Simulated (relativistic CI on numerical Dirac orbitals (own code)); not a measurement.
## Electric-dipole transitions in Hs64+

Calculated at this level of theory: Dirac-Coulomb-Breit CI, orbitals from a KLI potential per configuration, model QED (radiative potential, 1s self-energy scaled to tabulated hydrogen-like ionisation energies), unscaled Slater integrals (own radial code, finite nucleus).

Configurations in the expansion (outside the closed core [Ar] 3d10): 4s²4p⁶4d⁸, 4s²4p⁶4d⁷4f, 4s²4p⁵4d⁹, 4s²4p⁵4d⁸4f, 4s4p⁶4d⁹, 4s4p⁶4d⁸4f, 4s²4p⁶4d⁷5s, 4s²4p⁶4d⁶4f5s, 4s²4p⁶4d⁷5p, 4s²4p⁵4d⁸5s, 4s²4p⁶4d⁷5f, 4s²4p⁶4d⁶5s5p, 4p⁶4d⁹4f, 4s²4p⁶4d⁷6p, 4s4p⁶4d⁸5p, 4p⁶4d⁹5p, 4p⁶4d¹⁰, 4p⁵4d¹⁰4f, 4p⁶4d⁹5s, 4p⁵4d¹⁰5s, 4p⁵4d⁹4f5s. Double excitations out of closed p, d and f shells are left out; levels of such configurations are missing from the list, as are those of other unlisted configurations, and high levels can miss mixing partners.

| λ vac (Å) | Lower | Upper | A (s⁻¹) | gf | Branching (%) |
| --- | --- | --- | --- | --- | --- |
| 22.493 | 4s²4p⁶4d⁸ ³F4 [1] | 4s²4p⁶4d⁷4f ³D°3 [130] | 1.12e+13 | 5.95e+00 | 75.8 |
| 22.731 | 4s²4p⁶4d⁸ ¹D2 [2] | 4s²4p⁶4d⁷4f ³P°2 [131] | 7.81e+12 | 3.02e+00 | 98.9 |
| 22.754 | 4s²4p⁶4d⁸ ¹D2 [2] | 4s²4p⁶4d⁷4f ³D°3 [130] | 3.55e+12 | 1.93e+00 | 24.0 |
| 22.765 | 4s²4p⁶4d⁸ ³F3 [4] | 4s²4p⁶4d⁷4f ³F°3 [202] | 4.54e+12 | 2.47e+00 | 55.5 |
| 22.780 | 4s²4p⁶4d⁸ ¹D2 [2] | 4s²4p⁶4d⁷4f ³S°1 [129] | 9.81e+12 | 2.29e+00 | 95.9 |
| 22.813 | 4s²4p⁶4d⁸ ¹D2 [2] | 4s²4p⁶4d⁷4f ¹D°2 [128] | 4.95e+12 | 1.93e+00 | 99.5 |
| 22.865 | 4s²4p⁶4d⁸ ¹S0 [3] | 4s²4p⁶4d⁷4f ¹P°1 [141] | 9.13e+12 | 2.15e+00 | 82.3 |
| 22.894 | 4s²4p⁶4d⁸ ³F4 [1] | 4s²4p⁶4d⁷4f ³F°4 [116] | 1.10e+13 | 7.80e+00 | 99.6 |
| 22.901 | 4s²4p⁶4d⁸ ³P2 [5] | 4s²4p⁶4d⁷4f ³D°2 [204] | 6.76e+12 | 2.66e+00 | 57.0 |
| 23.008 | 4s²4p⁶4d⁸ ³F4 [1] | 4s²4p⁶4d⁷4f ³G°5 [114] | 9.33e+12 | 8.14e+00 | 100.0 |
| 23.064 | 4s²4p⁶4d⁸ ¹D2 [2] | 4s²4p⁶4d⁷4f ³D°3 [119] | 6.40e+12 | 3.57e+00 | 70.2 |
| 23.103 | 4s²4p⁶4d⁸ ¹G4 [7] | 4s²4p⁶4d⁷4f ¹H°5 [203] | 9.63e+12 | 8.47e+00 | 100.0 |
| 23.209 | 4s²4p⁶4d⁸ ³P2 [5] | 4s²4p⁶4d⁷4f ³D°3 [195] | 6.02e+12 | 3.40e+00 | 70.6 |
| 23.212 | 4s²4p⁶4d⁸ ³F3 [4] | 4s²4p⁶4d⁷4f ³G°4 [185] | 7.88e+12 | 5.73e+00 | 90.1 |
| 23.225 | 4s²4p⁶4d⁸ ¹G4 [7] | 4s²4p⁶4d⁷4f ¹G°4 [201] | 7.51e+12 | 5.46e+00 | 84.5 |
| 25.577 | 4s²4p⁶4d⁷4f ⁵I°8 [27] | 4s²4p⁵4d⁸4f ⁵H7 [302] | 5.83e+12 | 8.58e+00 | 82.3 |
| 25.596 | 4s²4p⁶4d⁷4f ³I°7 [16] | 4s²4p⁵4d⁸4f ³H6 [266] | 5.32e+12 | 6.79e+00 | 82.2 |
| 25.645 | 4s²4p⁶4d⁷4f ⁵G°5 [11] | 4s²4p⁵4d⁸4f ³G4 [260] | 4.25e+12 | 3.77e+00 | 65.2 |
| 27.051 | 4s²4p⁶4d⁷4f ³I°7 [16] | 4s²4p⁵4d⁸4f ³I7 [246] | 2.85e+12 | 4.69e+00 | 88.4 |
| 29.025 | 4s²4p⁶4d⁸ ³F4 [1] | 4s²4p⁶4d⁷4f ³G°5 [41] | 1.32e+12 | 1.84e+00 | 100.0 |

Terms are leading LS components. Brackets give the number of a level in order of energy, since labels repeat. The list gives strong lines, with weight on those to low levels, without lines whose two gauges differ by over a factor of 2.5, among the lowest 400 of 2840 levels, so that lines to higher ones, which can be the strongest, are missing. Levels whose partners in the same complex of configurations lie outside the list can be far off, and so can their lines. Rates are taken at the computed energies, electric ones in the length gauge.

At this charge energies of transitions that change n are usually good to better than 1 %, and those within a shell (Δn = 0) to a few per cent.

LS names give the leading component of a level, which can be under half, so a name can repeat, a term be missing and a line seem to break the LS rules.

The run behind this needed 4.6 s of wall time on one thread of Arm Neoverse N1. The host was shared, so the time is rough.
